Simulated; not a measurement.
Values are calculated unless marked as measured or tabulated.
Species: No4+. Configuration: [Rn] 5f12 (the NIST ground configuration). Level of theory: Dirac Kohn-Sham, PBE, spin-unpolarised, spherical densities, finite nucleus; open shells fill j = l - 1/2 first; Fermi nuclear charge, rms radius 5.9 fm (estimated from 0.836 A^(1/3) + 0.57 fm) (a radial shooting solver on a logarithmic mesh with Libxc functionals).

Radial electron density D(r) = 4 pi r^2 rho(r):

r (bohr),D(r) (e/bohr)
0.001981,84.78
0.002684,110.5
0.003667,137.5
0.00497,159.0
0.00679,169.3
0.009202,164.4
0.01257,150.6
0.01717,147.2
0.02328,168.8
0.0318,198.7
0.0431,194.6
0.05888,167.1
0.07979,181.4
0.109,199.4
0.1489,148.5
0.2018,138.8
0.2757,145.0
0.3737,81.02
0.5105,55.32
0.6919,49.03
0.9452,29.36
1.291,15.60
1.75,5.981
2.391,1.101
3.24,0.08326
4.427,0.001544

D(r) has 5 maxima, at r = 0.00712, 0.0361, 0.102, 0.247, 0.531 bohr, and minima at 0.0155, 0.0633, 0.178, 0.527 bohr, inside which lie 2.13, 10.74, 30.24, 64.96 electrons.

Cost: the calculation behind this needed 0.2 s of wall time on one thread of Arm Neoverse V2. The host was shared with other jobs.
